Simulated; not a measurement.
Results of a calculation; reference values are marked as such.
Th1.625+, configuration [Rn] 6d1 7s1.375 (fractional occupations, a model configuration). Level of theory: scalar-relativistic Kohn-Sham, LDA (Slater exchange, Perdew-Wang correlation), spin-unpolarised, spherical densities, finite nucleus; Fermi nuclear charge, rms radius 5.7848 fm (a radial shooting solver on a logarithmic mesh with Libxc functionals).

Unscreened Slater integrals over Kohn-Sham orbitals (cm^-1).

integral,value
"F0(6d,6d)",71845
"F2(6d,6d)",38430
"F4(6d,6d)",25750
"F0(6d,7s)",61111
"G2(6d,7s)",22502
"F0(6d,6p)",83355
"F2(6d,6p)",39572
"G1(6d,6p)",42280
"G3(6d,6p)",26672
"F0(6d,6s)",86813
"G2(6d,6s)",20735
"F0(7s,7s)",55328
"F0(7s,6p)",66612
"G1(7s,6p)",7196.7
"F0(7s,6s)",68353
"G0(7s,6s)",3250.1
"F0(6p,6p)",106440
"F2(6p,6p)",58274
"F0(6p,6s)",115670
"G1(6p,6s)",72653
"F0(6s,6s)",129100

Derived for the open shells (J is the average intra-shell exchange parameter used in DFT+U). 6d: Racah B = F2/49 - 5 F4/441 = 492.3 cm^-1, C = 35 F4/441 = 2044 cm^-1, C/B = 4.15, F4/F2 = 0.670, J = (F2 + F4)/14 = 4584 cm^-1.

The calculation behind this took 0.15 s of wall time on one thread (processor not recorded).
